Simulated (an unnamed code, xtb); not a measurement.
One start, two levels: C2H9FSi2 (intended: SMILES C[C@H](F)[SiH2][SiH3]), H11 moved onto C1.

```xyz
14

C     -0.9819     0.9421    -0.7671
C      0.3349     1.1750    -0.0362
F      1.0550     2.1612    -0.6850
Si     1.3632    -0.3917     0.0206
Si     0.3425    -1.9406     1.2665
H     -1.5901     0.1790    -0.2371
H     -1.5604     1.8893    -0.8007
H     -0.7935     0.6040    -1.8085
H      0.1292     1.5050     1.0038
H      1.5589    -0.9043    -1.3435
H     -0.2156     1.6159    -1.2290
H      0.1258    -1.4094     2.6203
H      1.1842    -3.1441     1.3368
H     -0.9524    -2.2814     0.6593
```
Charge 0, spin multiplicity 1.

With GFN2-xTB (xtb) the first stationary point (very flat minimum (lowest mode 8i cm⁻¹; its symmetry is not resolved)) lies 513.4 kJ/mol below the start; it ends as a complex of CH5FSi2 + CH4 (closest contact H6···H12 3.0 Å), SMILES C.F/C=[SiH]/[SiH3]; point group C1.

### Question
What does PBE-D3(BJ)/def2-TZVP, restricted (unnamed code) give from the same start?

### Answer
The same connectivity: the first stationary point (very flat minimum (lowest mode 2i cm⁻¹; its symmetry is not resolved)) lies 454.8 kJ/mol below the start; it ends as a complex of CH5FSi2 + CH4 (closest contact H6···H14 2.8 Å), SMILES C.F/C=[SiH]/[SiH3]; point group C1.
Bond lengths (Å): C1–H6 1.097, C1–H7 1.097, C1–H8 1.097, C1–H11 1.097, C2–F3 1.357, C2–Si4 1.745, C2–H9 1.096, Si4–Si5 2.314, Si4–H10 1.489, Si5–H12 1.495, Si5–H13 1.496, Si5–H14 1.495; angles (°): H6–C1–H7 109.6, H6–C1–H8 109.5, H6–C1–H11 109.5, H7–C1–H8 109.4, H7–C1–H11 109.5, H8–C1–H11 109.4, F3–C2–Si4 125.4, F3–C2–H9 111.5, Si4–C2–H9 123.0, C2–Si4–Si5 115.5, C2–Si4–H10 119.1, Si5–Si4–H10 125.4, Si4–Si5–H12 106.2, Si4–Si5–H13 111.5 (the first ones only); closest contact between the pieces: H6···H14 2.80. Distances between the pieces and their soft modes are only loosely converged.
PBE-D3(BJ): Another start of this set ends 414.2 kJ/mol lower at this level (C[Si@H](F)C[SiH3]; C1). Bonds are judged by distance (1.2 times the sum of covalent radii, 1.32 for bridging hydrogen, 1.5 where pieces are held stiffly; atoms across a flat four-ring of two O, N, S or halogen bridges, and doubly bridged s-block atoms, are not joined).
